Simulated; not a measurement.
Ga(H)2(OH)(PH3) (GaH6OP), SMILES P.[OH][GaH2] (of its parts, which are bonded in the computed structure), neutral, multiplicity 1.

Coordinates come from a B3LYP-D3(BJ)/def2-SVP optimisation. The structure was generated by enumeration; whether it is a known compound was not checked.

Two levels are set side by side: PBE/def2-SVPD and CAM-B3LYP/def2-SVPD. Energy differences of separate SCF runs at the same geometry; the states with an electron removed or added have multiplicity 2 and 2. Differences are taken from unrounded values.

```json
[
 {"quantity": "vertical ionisation energy (eV)", "CAM-B3LYP": "10.04", "PBE": "9.42", "PBE minus CAM-B3LYP": "-0.62"},
 {"quantity": "vertical singlet–triplet gap (eV)", "CAM-B3LYP": "6.16", "PBE": "5.45", "PBE minus CAM-B3LYP": "-0.71"}
]
```
